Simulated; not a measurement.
One change: `C[O][Mo]([F])([F])([F])([F])[O]C` becomes `C[O][Mo]([OH])([F])([F])([F])[F]`.

PBE0-D4/def2-TZVP geometries, multiplicity 1. Each molecule was computed in one conformer, which needn't be the lowest.

Elements past krypton have def2 core potentials.

```csv
property,`C[O][Mo]([F])([F])([F])([F])[O]C`
LUMO energy (B3LYP/def2-TZVPP) / eV,-3.93
HOMO energy (B3LYP/def2-TZVPP) / eV,-9.41
LUMO energy (PBE/def2-TZVPP) / eV,-4.18
HOMO energy (PBE/def2-TZVPP) / eV,-8.01
HOMO–LUMO gap (PBE/def2-TZVPP) / eV,3.83
HOMO energy (ωB97M-V/def2-TZVPP) / eV,-11.97
```

Problem. What does the change do to each property? (Estimate.)

Solution. Computed: 
| property | `C[O][Mo]([OH])([F])([F])([F])[F]` | shift |
| --- | --- | --- |
| LUMO energy (B3LYP/def2-TZVPP) / eV | -4.26 | -0.33 |
| HOMO energy (B3LYP/def2-TZVPP) / eV | -9.88 | -0.47 |
| LUMO energy (PBE/def2-TZVPP) / eV | -4.51 | -0.33 |
| HOMO energy (PBE/def2-TZVPP) / eV | -8.40 | -0.39 |
| HOMO–LUMO gap (PBE/def2-TZVPP) / eV | 3.89 | 0.06 |
| HOMO energy (ωB97M-V/def2-TZVPP) / eV | -12.49 | -0.52 |

With PBE0 the HOMO falls by 0.49 eV and the LUMO falls by 0.33 eV, so the gap widens by about 0.16 eV. PBE moves the HOMO by -0.39 eV and ωB97M-V by -0.52 eV.

B3LYP here is the variant with VWN-RPA as its local correlation; programs differ in this.

Wall times of runs on species here (12 to 15 atoms): PBE0-D4/def2-TZVPP single point (2 runs), 9 to 11 s each; B97M-V/def2-TZVPP single point (2 runs), 9 to 14 s each; PBE0-D4/def2-TZVP relaxation (2 runs), 46 to 50 s each; PBE0-D4/def2-TZVP vibrational analysis (2 runs), 3.4 to 3.5 min each. They ran on one NVIDIA H100 GPU, with 4 threads of AMD EPYC 7R13. The hosts and some GPUs were shared, and the program was a development build.
